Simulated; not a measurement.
The numbers below are computed, except where a source is named.
All-electron atom: Cf XX in [Xe] 4f14 5d10 6s1. Code: a radial shooting solver on a logarithmic mesh with Libxc functionals. Model: scalar-relativistic Kohn-Sham, PBE, spin-polarised, spherical densities, finite nucleus; open shells are filled with parallel spins first (spin-orbit coupling, left out, can overturn this in heavy ions); Fermi nuclear charge, rms radius 5.84 fm (estimated from 0.836 A^(1/3) + 0.57 fm).

Normalised radial functions P(r) = r R(r), r in bohr:

r            5s up    6s up
0.0005925   0.1384   0.0795
0.000784    0.1648   0.0947
0.001037    0.1943   0.1117
0.001373    0.2265   0.1302
0.001816    0.2598   0.1493
0.002403    0.2915   0.1675
0.003205    0.3177   0.1826
0.00424     0.3298   0.1895
0.00561     0.3188   0.1831
0.007423    0.2727   0.1565
0.009822    0.1793   0.1027
0.0131      0.0273   0.0152
0.01733    -0.1649  -0.0953
0.02293    -0.3608  -0.2077
0.03035    -0.4813  -0.2762
0.04015    -0.4225  -0.2410
0.05312    -0.1183  -0.0643
0.07085     0.3621   0.2120
0.09375     0.6779   0.3877
0.124       0.4607   0.2489
0.1641     -0.3015  -0.1982
0.2172     -0.9399  -0.5330
0.2873     -0.6146  -0.2567
0.3832      0.6250   0.4866
0.5071      1.5478   0.7262
0.6709      1.4105  -0.0284
0.8877      0.6882  -1.0132
1.175       0.1779  -1.1630
1.554       0.0216  -0.5970
2.073       0.0009  -0.1321
2.743       0.0000  -0.0116
3.629       0.0000  -0.0003

5s up: eigenvalue -792.00 eV, 4 radial nodes at r = 0.0137, 0.0573, 0.149, 0.335 bohr, <r> = 0.580 bohr, 90 % of the charge inside 0.813 bohr. 6s up: eigenvalue -386.20 eV, 5 radial nodes at r = 0.0137, 0.0570, 0.147, 0.319, 0.666 bohr, <r> = 1.07 bohr, 90 % of the charge inside 1.47 bohr.

The calculation behind this took 0.32 s on one thread (processor not recorded).
